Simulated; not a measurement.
Isoelectronic series with 28 electrons, all held in the configuration [Ar] 3d8 4s2, which need not be the ground one along the series. Method: scalar-relativistic Kohn-Sham, PBE, spin-polarised, spherical densities, point nucleus; open shells are filled with parallel spins first (spin-orbit coupling, left out, can overturn this in heavy ions); computed with a radial shooting solver on a logarithmic mesh with Libxc functionals. Total energies (hartree) and mean radii <r> (bohr):

| ion | E (hartree) | 4s down | 4s up | 3d down | 3d up |
|---|---|---|---|---|---|
| Ni | -1520.57349 | 2.849 | 2.773 | 1.034 | 0.9954 |
| As5+ | -2251.35955 | 1.537 | 1.527 | 0.6225 | 0.6172 |
| Sr10+ | -3139.38349 | 1.116 | 1.112 | 0.4672 | 0.4649 |
| Tc15+ | -4187.07988 | 0.8851 | 0.8827 | 0.3773 | 0.3759 |
| Cd20+ | -5398.04513 | 0.7350 | 0.7335 | 0.3173 | 0.3165 |
| I25+ | -6776.74493 | 0.6284 | 0.6273 | 0.2741 | 0.2735 |
| Ce30+ | -8328.5403 | 0.5482 | 0.5474 | 0.2414 | 0.2409 |
| Eu35+ | -10059.7989 | 0.4854 | 0.4848 | 0.2156 | 0.2153 |
| Er40+ | -11978.0670 | 0.4346 | 0.4342 | 0.1948 | 0.1945 |
| Ta45+ | -14092.3077 | 0.3926 | 0.3923 | 0.1776 | 0.1774 |
| Pt50+ | -16413.2293 | 0.3572 | 0.3569 | 0.1631 | 0.1629 |
| Bi55+ | -18953.7414 | 0.3267 | 0.3265 | 0.1508 | 0.1506 |
| Ra60+ | -21729.6052 | 0.3002 | 0.3000 | 0.1401 | 0.1399 |
| Np65+ | -24760.3837 | 0.2768 | 0.2766 | 0.1307 | 0.1306 |
| Cf70+ | -28070.8879 | 0.2558 | 0.2557 | 0.1225 | 0.1224 |
| Lr75+ | -31693.4752 | 0.2369 | 0.2367 | 0.1152 | 0.1151 |
| Hs80+ | -35671.9201 | 0.2195 | 0.2194 | 0.1087 | 0.1086 |

Cost: 17 timed runs behind this took 0.17 to 0.2 s of wall time each (median 0.19 s), on one thread (processor not recorded).
